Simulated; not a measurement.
Po8+, configuration [Xe] 4f14 5d8. Method: Dirac Kohn-Sham, PBE, spin-unpolarised, spherical densities, finite nucleus; open shells fill j = l - 1/2 first; Fermi nuclear charge, rms radius 5.5628 fm; computed with a radial shooting solver on a logarithmic mesh with Libxc functionals.

Unscreened Slater integrals over Kohn-Sham orbitals (hartree). Large and small components are both included. Empty in this configuration: 6s1/2.

\begin{tabular}{lr}
integral & value \\ \hline
F0(5d5/2,5d5/2) & 0.81772 \\
F2(5d5/2,5d5/2) & 0.43687 \\
F4(5d5/2,5d5/2) & 0.29676 \\
F0(5d5/2,5d3/2) & 0.82789 \\
F2(5d5/2,5d3/2) & 0.44175 \\
G2(5d5/2,5d3/2) & 0.44093 \\
G4(5d5/2,5d3/2) & 0.29954 \\
F0(5d5/2,5p3/2) & 0.88217 \\
F2(5d5/2,5p3/2) & 0.46229 \\
G1(5d5/2,5p3/2) & 0.57546 \\
G3(5d5/2,5p3/2) & 0.36237 \\
F0(5d5/2,5p1/2) & 0.91032 \\
G3(5d5/2,5p1/2) & 0.33635 \\
F0(5d5/2,6s1/2) & 0.61697 \\
G2(5d5/2,6s1/2) & 0.12656 \\
F0(5d3/2,5d3/2) & 0.83859 \\
F2(5d3/2,5d3/2) & 0.44754 \\
F0(5d3/2,5p3/2) & 0.89579 \\
F2(5d3/2,5p3/2) & 0.47291 \\
G1(5d3/2,5p3/2) & 0.59502 \\
G3(5d3/2,5p3/2) & 0.37479 \\
F0(5d3/2,5p1/2) & 0.92585 \\
G1(5d3/2,5p1/2) & 0.56254 \\
F0(5d3/2,6s1/2) & 0.62045 \\
G2(5d3/2,6s1/2) & 0.11724 \\
F0(5p3/2,5p3/2) & 0.96959 \\
F2(5p3/2,5p3/2) & 0.52546 \\
F0(5p3/2,5p1/2) & 1.0105 \\
G2(5p3/2,5p1/2) & 0.52833 \\
F0(5p3/2,6s1/2) & 0.63866 \\
G1(5p3/2,6s1/2) & 0.066039 \\
F0(5p1/2,5p1/2) & 1.0598 \\
F0(5p1/2,6s1/2) & 0.64833 \\
G1(5p1/2,6s1/2) & 0.054423 \\
F0(6s1/2,6s1/2) & 0.53521 \\
\end{tabular}

Run time: the calculation behind this took 0.12 s (wall time) on one thread (processor not recorded).
